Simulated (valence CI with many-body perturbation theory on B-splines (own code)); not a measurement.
## No97+: electric-dipole lines

Method: configuration interaction combined with many-body perturbation theory (CI+MBPT): three valence electrons over a frozen Dirac-Fock core [He], a basis of 11 s, 11 p, 10 d, 8 f, 5 g, 2 h functions for each j, with the one-electron correlation potential Σ1 (screened to all orders), the two-electron term Σ2, the three-electron term Σ3, Breit, model QED; selected single and double excitations, second order for the rest, scaled by the run's own slope (own B-spline code, finite nucleus).

The last digits are not significant, and no measured levels were compared; by estimate large intervals hold to a few tenths of a per cent, small ones and those within an open d or f shell to about a per cent.

Lines 201 to 250 of 572 in falling wavelength, among levels below 37091 eV, chosen from the strongest by gf and those to the six lowest levels. Wavelengths and rates use the calculated energies. Electric multipoles are in the length gauge, E1 and E2 with the static RPA response of the core. Weak lines are less certain than strong ones. Lines between different terms over intervals too small for the method are left out, as are lines whose strength nearly cancels. The highest levels of a list are the least certain.

Levels are named by their leading jj configuration (3d3/2^4 stands for four electrons in 3d with j = 3/2), which in mixed levels can hold well under half, so a name can repeat and another be missing. Letters in brackets count levels of one name in rising energy.

| λ vac (Å) | Upper | Lower | A (s⁻¹) | log gf | Branch % |
| --- | --- | --- | --- | --- | --- |
| 3.973 | (2p1/2^2 5d3/2) J=3/2 | (2p1/2^2 4p3/2) J=3/2 | 2.49e+13 | -0.63 | 4.3 |
| 3.967 | (2s 2p1/2 5d3/2) J=5/2 | (2s 2p1/2 4p3/2) J=5/2 | 2.17e+13 | -0.51 | 3.9 |
| 3.966 | (2s 2p1/2 5d3/2) J=3/2 [a] | (2s 2p1/2 4p3/2) J=3/2 [a] | 2.45e+13 | -0.64 | 2.4 |
| 3.960 | (2s^2 5d3/2) J=3/2 | (2s^2 4p3/2) J=3/2 | 2.49e+13 | -0.63 | 1.5 |
| 3.873 | (2s 2p1/2 5f5/2) J=3/2 | (2s 2p1/2 4d3/2) J=1/2 | 1.69e+14 | 0.18 | 22.4 |
| 3.870 | (2s 2p1/2 5f5/2) J=5/2 [b] | (2s 2p1/2 4d3/2) J=3/2 [b] | 1.85e+14 | 0.40 | 25.0 |
| 3.869 | (2s 2p1/2 5f5/2) J=3/2 | (2s 2p1/2 4d3/2) J=3/2 [b] | 5.42e+13 | -0.31 | 7.2 |
| 3.869 | (2p1/2^2 5f5/2) J=5/2 | (2p1/2^2 4d3/2) J=3/2 | 2.25e+14 | 0.48 | 31.4 |
| 3.865 | (2s 2p1/2 5f5/2) J=5/2 [a] | (2s 2p1/2 4d3/2) J=3/2 [a] | 2.21e+14 | 0.47 | 30.0 |
| 3.864 | (2s^2 5f5/2) J=5/2 | (2s^2 4d3/2) J=3/2 | 2.25e+14 | 0.48 | 29.8 |
| 3.862 | (2s 2p1/2 5f5/2) J=7/2 | (2s 2p1/2 4d3/2) J=5/2 | 2.24e+14 | 0.60 | 30.9 |
| 3.861 | (2s 2p1/2 5f5/2) J=5/2 [b] | (2s 2p1/2 4d3/2) J=5/2 | 3.69e+13 | -0.31 | 5.0 |
| 3.844 | (2p1/2^2 5d5/2) J=5/2 | (2p1/2^2 4p3/2) J=3/2 | 1.28e+14 | 0.23 | 9.2 |
| 3.840 | (2s 2p1/2 5d5/2) J=3/2 | (2s 2p1/2 4p3/2) J=1/2 | 9.60e+13 | -0.07 | 7.0 |
| 3.840 | (2s 2p1/2 5d5/2) J=7/2 | (2s 2p1/2 4p3/2) J=5/2 | 1.28e+14 | 0.35 | 9.2 |
| 3.840 | (2s 2p1/2 5d5/2) J=5/2 [b] | (2s 2p1/2 4p3/2) J=3/2 [b] | 1.08e+14 | 0.16 | 7.8 |
| 3.839 | (2s 2p1/2 5d5/2) J=5/2 [a] | (2s 2p1/2 4p3/2) J=3/2 [a] | 1.28e+14 | 0.23 | 9.2 |
| 3.839 | (2s 2p1/2 5d5/2) J=3/2 | (2s 2p1/2 4p3/2) J=3/2 [b] | 2.99e+13 | -0.58 | 2.2 |
| 3.838 | (2s 2p1/2 5d5/2) J=5/2 [b] | (2s 2p1/2 4p3/2) J=5/2 | 1.96e+13 | -0.59 | 1.4 |
| 3.835 | (2s^2 5d5/2) J=5/2 | (2s^2 4p3/2) J=3/2 | 1.28e+14 | 0.23 | 9.3 |
| 3.471 | (2s 2p1/2 5p1/2) J=3/2 | (2s 2p1/2 4s) J=1/2 [b] | 4.02e+13 | -0.54 | 4.5 |
| 3.463 | (2p1/2^2 5p1/2) J=1/2 | (2p1/2^2 4s) J=1/2 | 9.03e+13 | -0.49 | 11.1 |
| 3.458 | (2s 2p1/2 5p1/2) J=1/2 [a] | (2s 2p1/2 4s) J=1/2 [a] | 8.97e+13 | -0.49 | 12.9 |
| 3.457 | (2s 2p1/2 5p1/2) J=3/2 | (2s 2p1/2 4s) J=3/2 | 5.17e+13 | -0.43 | 5.7 |
| 3.451 | (2s^2 5p1/2) J=1/2 | (2s^2 4s) J=1/2 | 9.27e+13 | -0.48 | 21.6 |
| 3.447 | (2s 2p1/2 5p1/2) J=1/2 [b] | (2s 2p1/2 4s) J=3/2 | 8.00e+13 | -0.55 | 13.8 |
| 3.132 | (2s 2p1/2 5d3/2) J=3/2 [b] | (2s 2p1/2 4p1/2) J=1/2 [b] | 3.67e+13 | -0.67 | 2.2 |
| 3.132 | (2s 2p1/2 5d3/2) J=1/2 | (2s 2p1/2 4p1/2) J=1/2 [b] | 5.49e+13 | -0.79 | 2.4 |
| 3.121 | (2p1/2^2 5d3/2) J=3/2 | (2p1/2^2 4p1/2) J=1/2 | 6.54e+13 | -0.42 | 11.4 |
| 3.119 | (2s^2 5d3/2) J=3/2 | (2s^2 4p1/2) J=1/2 | 6.56e+13 | -0.42 | 4.0 |
| 3.118 | (2s 2p1/2 5d3/2) J=3/2 [a] | (2s 2p1/2 4p1/2) J=1/2 [a] | 6.38e+13 | -0.43 | 6.4 |
| 3.117 | (2s 2p1/2 5d3/2) J=5/2 | (2s 2p1/2 4p1/2) J=3/2 | 6.55e+13 | -0.24 | 11.6 |
| 3.114 | (2s 2p1/2 5d3/2) J=3/2 [b] | (2s 2p1/2 4p1/2) J=3/2 | 2.86e+13 | -0.78 | 1.7 |
| 3.088 | (2s 2p1/2 5p3/2) J=5/2 | (2s 2p1/2 4s) J=3/2 | 2.18e+13 | -0.73 | 13.1 |
| 2.134 | (2p1/2^2 4p1/2) J=1/2 | (2p1/2^2 3d3/2) J=3/2 | 1.28e+14 | -0.76 | 6.4 |
| 2.132 | (2s 2p1/2 4p1/2) J=1/2 [a] | (2s 2p1/2 3d3/2) J=3/2 [a] | 1.25e+14 | -0.77 | 12.2 |
| 2.131 | (2s^2 4p1/2) J=1/2 | (2s^2 3d3/2) J=3/2 | 1.30e+14 | -0.75 | 23.2 |
| 2.131 | (2s 2p1/2 4p1/2) J=3/2 | (2s 2p1/2 3d3/2) J=5/2 | 9.63e+13 | -0.58 | 6.6 |
| 2.128 | (2s 2p1/2 4s) J=3/2 | (2s 2p1/2 3p3/2) J=3/2 [b] | 7.75e+13 | -0.68 | 7.9 |
| 2.125 | (2s 2p1/2 4s) J=1/2 [a] | (2s 2p1/2 3p3/2) J=3/2 [a] | 3.47e+14 | -0.33 | 36.7 |
| 2.125 | (2p1/2^2 4s) J=1/2 | (2p1/2^2 3p3/2) J=3/2 | 3.14e+14 | -0.37 | 33.7 |
| 2.124 | (2s 2p1/2 4s) J=1/2 [b] | (2s 2p1/2 3p3/2) J=1/2 | 1.53e+14 | -0.68 | 16.6 |
| 2.124 | (2s 2p1/2 4s) J=3/2 | (2s 2p1/2 3p3/2) J=5/2 | 2.64e+14 | -0.15 | 26.8 |
| 2.122 | (2s 2p1/2 4s) J=1/2 [b] | (2s 2p1/2 3p3/2) J=3/2 [b] | 1.99e+14 | -0.57 | 21.6 |
| 2.122 | (2s^2 4s) J=1/2 | (2s^2 3p3/2) J=3/2 | 3.57e+14 | -0.32 | 36.6 |
| 1.930 | (2p1/2^2 4f5/2) J=5/2 | (2p1/2^2 3d5/2) J=5/2 | 8.21e+13 | -0.56 | 6.0 |
| 1.930 | (2s 2p1/2 4f5/2) J=5/2 [b] | (2s 2p1/2 3d5/2) J=5/2 [b] | 5.56e+13 | -0.73 | 4.0 |
| 1.927 | (2s 2p1/2 4f5/2) J=5/2 [a] | (2s 2p1/2 3d5/2) J=5/2 [a] | 7.69e+13 | -0.59 | 5.6 |
| 1.926 | (2s^2 4f5/2) J=5/2 | (2s^2 3d5/2) J=5/2 | 7.94e+13 | -0.58 | 5.8 |
| 1.926 | (2s 2p1/2 4f5/2) J=7/2 | (2s 2p1/2 3d5/2) J=7/2 | 7.48e+13 | -0.48 | 5.7 |

The calculation behind this needed 98 s of wall time on one thread of Arm Neoverse V1. The host was shared with other jobs.
